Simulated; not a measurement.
CH$_{8}$BInSi (`[BH2][In]([CH3])[SiH3]`), 12 atoms. Total charge 0; spin multiplicity 1. Correlated methods include outer-core shells of In, which these sets cover unevenly. In: def2 effective core potential. All runs use 4 threads of an Intel Xeon Platinum 8488C on a shared host. Correlated methods freeze the cores.

Problem. How many basis functions does each run have, and how long does it take? RKS r2SCAN-D4/def2-TZVPP energy and forces; RKS ωB97M-V/def2-TZVPP energy and forces; RKS B3LYP-D4/def2-TZVPP energy and forces; direct RPA on PBE orbitals/def2-TZVPP energy; RKS PBE0-D4/def2-QZVPP energy; RKS B97M-V/def2-TZVPP energy; RKS PBE0-D4/def2-TZVP frequencies; RHF-CCSD(T)/def2-TZVPP energy; RKS PBE0-D4/def2-TZVP relaxation (14 steps); RHF-MP2/def2-QZVPP energy; RKS ωB97M-V/def2-QZVPP energy; RKS PBE0-D4/def2-SVP energy. (An estimate is asked.)

Solution. The program gave: Other jobs shared the machine, so times are rough.

```csv
level,job,functions,wall time,peak host memory (GiB)
RKS PBE0-D4/def2-SVP,energy,112,0.75 s,0.28
RKS r2SCAN-D4/def2-TZVPP,energy and forces,266,3 s,0.4
direct RPA on PBE orbitals/def2-TZVPP,energy,266,4.2 s,0.71
RKS B3LYP-D4/def2-TZVPP,energy and forces,266,4.3 s,0.79
RKS B97M-V/def2-TZVPP,energy,266,5.5 s,0.47
RKS PBE0-D4/def2-QZVPP,energy,506,6 s,1.9
RKS ωB97M-V/def2-TZVPP,energy and forces,266,8 s,1
RKS ωB97M-V/def2-QZVPP,energy,506,14 s,2.3
RHF-MP2/def2-QZVPP,energy,506,18 s,3.1
RKS PBE0-D4/def2-TZVP,relaxation (14 steps),197,32 s,0.56
RHF-CCSD(T)/def2-TZVPP,energy,266,92 s,6.8
RKS PBE0-D4/def2-TZVP,frequencies,197,2.2 min,0.55
```

B3LYP here is the variant with VWN-RPA as its local correlation; programs differ in this.
